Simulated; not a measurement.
All-electron atom: the krypton ion Kr+ in [Ar] 3d10 4s2 4p5. All-electron calculation, scalar-relativistic Kohn-Sham, TASK exchange with Perdew-Wang LDA correlation, spin-polarised, spherical densities, finite nucleus; open shells are filled with parallel spins first; meta-GGA in the generalised Kohn-Sham scheme; Fermi nuclear charge, rms radius 4.1884 fm. Program: a radial shooting solver on a logarithmic mesh with Libxc functionals.

Normalised radial functions P(r) = r R(r), r in bohr:

r,3d down,4p down
0.001594,0.0000,0.0005
0.001812,0.0000,0.0007
0.002076,0.0000,0.0009
0.00236,0.0000,0.0011
0.002703,0.0000,0.0014
0.003097,0.0000,0.0018
0.00352,0.0000,0.0023
0.004033,0.0001,0.0029
0.004621,0.0001,0.0037
0.005252,0.0001,0.0047
0.006017,0.0002,0.0060
0.006838,0.0003,0.0075
0.007834,0.0004,0.0096
0.008976,0.0006,0.0123
0.0102,0.0008,0.0154
0.01169,0.0012,0.0195
0.01339,0.0018,0.0246
0.01522,0.0025,0.0306
0.01744,0.0037,0.0383
0.01982,0.0052,0.0471
0.0227,0.0075,0.0583
0.02601,0.0109,0.0717
0.02956,0.0153,0.0863
0.03387,0.0218,0.1042
0.0385,0.0303,0.1230
0.0441,0.0427,0.1448
0.05053,0.0596,0.1678
0.05743,0.0810,0.1895
0.06579,0.1112,0.2110
0.07538,0.1509,0.2287
0.08567,0.1988,0.2393
0.09815,0.2628,0.2409
0.1116,0.3369,0.2301
0.1278,0.4314,0.2025
0.1464,0.5420,0.1559
0.1664,0.6591,0.0941
0.1907,0.7932,0.0111
0.2184,0.9313,-0.0847
0.2483,1.0578,-0.1792
0.2844,1.1785,-0.2732
0.3233,1.2686,-0.3432
0.3704,1.3283,-0.3846
0.4243,1.3422,-0.3805
0.4823,1.3093,-0.3286
0.5525,1.2269,-0.2225
0.628,1.1106,-0.0813
0.7195,0.9564,0.0983
0.8243,0.7851,0.2896
0.9369,0.6227,0.4641
1.073,0.4624,0.6271
1.23,0.3251,0.7473
1.398,0.2216,0.8085
1.601,0.1380,0.8157
1.82,0.0821,0.7716
2.085,0.0434,0.6809
2.389,0.0210,0.5604
2.715,0.0098,0.4360
3.111,0.0040,0.3088
3.564,0.0014,0.2010
4.05,0.0004,0.1240
4.64,0.0001,0.0680
5.274,0.0000,0.0351
6.042,0.0000,0.0154

3d down: eigenvalue -95.921 eV, 0 radial nodes, <r> = 0.554 bohr, 90 % of the charge inside 0.905 bohr. 4p down: eigenvalue -19.789 eV, 2 radial nodes at r = 0.194, 0.669 bohr, <r> = 1.82 bohr, 90 % of the charge inside 2.74 bohr.

The calculation behind this took 0.16 s on one thread (processor not recorded).
